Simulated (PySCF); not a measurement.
**Removing the step error of a finite difference**

System: C$_{2}$H$_{8}$BNO, singlet, geometry from GFN2-xTB. Level: CAMB3LYP/6-31G, polarisability (PySCF). Sums are taken with unrounded values, so a last digit can differ.

Second differences of the energy in a field along z gave a polarisability along z of 41.587 bohr³ at step 0.02 and 41.984 bohr³ at step 0.05 (atomic units).

Extrapolate to zero step.

The leading error of a symmetric difference goes as h², so A(h) = A0 + c h². Then c = (41.984 - (41.587))/(0.05² - 0.02²) = 189 (atomic units) and A0 = 41.587 - c × 0.02² = 41.511 bohr³. The analytic value from the same program and level is 41.516 bohr³: the smaller step missed it by 0.071, the extrapolation by -0.005.
